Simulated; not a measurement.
Calculated with an electronic-structure code (gas phase, PBE0-D4/def2-TZVP geometries, no zero-point term in ΔE). CBS: MP2 limit from def2 TZ/QZ plus the TZ coupled-cluster correction, frozen cores. DFT in def2-TZVPP. B3LYP here is the variant with VWN-RPA as its local correlation; programs differ in this. For Se outer-core shells are correlated without core-valence functions, which leaves a few kJ/mol of doubt a bond. Scalar relativity is left out up to krypton. One conformer a species, not always the lowest.

`CBOC=[Se]` → `C[Se]B1CO1`  (isomerisation)

(1) Is it downhill or uphill in electronic energy at CCSD(T)/CBS, and by how much? (Best estimate.)

(2) What do these levels give: r2SCAN-D4, PBE0-D4, B3LYP-D4, ωB97M-V, B2PLYP, r2SCAN, PBE0, HF/def2-TZVPP, CCSD/def2-TZVPP, CCSD(T)/def2-TZVPP, HF/CBS(def2), CCSD/CBS(def2)? (An estimate is asked.)

Largest T1 diagnostic among the species: 0.017.

Results:

(1) The program gave: Nearly level: ΔE = -0.02 eV.

(2) Computed: r2SCAN-D4 -0.07, PBE0-D4 -0.15, B3LYP-D4 0.06, ωB97M-V -0.09, B2PLYP 0.02, r2SCAN -0.08, PBE0 -0.16, HF/def2-TZVPP 0.13, CCSD/def2-TZVPP -0.09, CCSD(T)/def2-TZVPP -0.06, HF/CBS(def2) 0.14, CCSD/CBS(def2) -0.05 eV.

In def2-TZVPP, CCSD(T) changes the Hartree–Fock value by −0.19 eV (the triples alone add +0.03 eV) and MP2 changes it by −0.27 eV. From PBE to PBE0 (25 % exact exchange), in def2-TZVPP and without D4, ΔE moves by −0.03 eV.

Wall-clock times of runs on species here (10 atoms): PBE0-D4/def2-TZVPP single point (2 runs), 3.2 to 3.6 s each; B3LYP-D4/def2-TZVPP single point (2 runs), 5.5 s each; wB97M-V/def2-TZVPP single point (2 runs), 11 to 14 s each; CCSD(T)/def2-TZVPP single point (2 runs), 2.2 to 4.1 min each. They ran on 4 threads of Arm Neoverse V1 or Intel Xeon Platinum 8175M. The hosts were shared, so the times are rough. The program was a development build.
